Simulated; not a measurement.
Reactions of Li2O (`[Li][O][Li]`).

Computed with an electronic-structure code on PBE0-D4/def2-TZVP structures; ΔE is electronic, products minus reactants. CBS: MP2 limit from def2 TZ/QZ plus the TZ coupled-cluster correction, frozen cores. This one scheme is used for every species. Functionals use def2-TZVPP. For Br, Li outer-core shells are correlated without core-valence functions, which leaves a few kJ/mol of doubt a bond. Scalar relativity is left out up to krypton.

```tsv
reaction	CCSD(T)/CBS(def2) (kcal/mol)
`[Li][O][Li]` + H–F → `[Li][F]` + `[Li][OH]`	?
`[Li][O][Li]` + HCl → `[Li][Cl]` + `[Li][OH]`	-44.8
`[Li][O][Li]` + `CNC` → `[Li][N](C)C` + `[Li][OH]`	3.7
`[Li][O][Li]` + CH₃OH → `[Li][O]C` + `[Li][OH]`	-19.1
`[Li][O][Li]` + HBr → `[Li][Br]` + `[Li][OH]`	-48.1
```

(1) Fill in the missing values. (An estimate is asked.)

Largest T1 diagnostic: 0.021, for `[Li][O][Li]`.

Results:

(1) Computed: `[Li][O][Li]` + H–F → `[Li][F]` + `[Li][OH]`: -35.0 kcal/mol.

Wall times of runs on species here (2 to 10 atoms): PBE0-D4/def2-TZVPP single point (12 runs), 0.15 to 1.8 s each; PBE0-D4/def2-TZVP vibrational analysis (12 runs), 1.2 to 67 s each. They ran on 2 threads of AMD EPYC 7R13 (where recorded). Some hosts were shared, so the times are rough. The program was a development build.
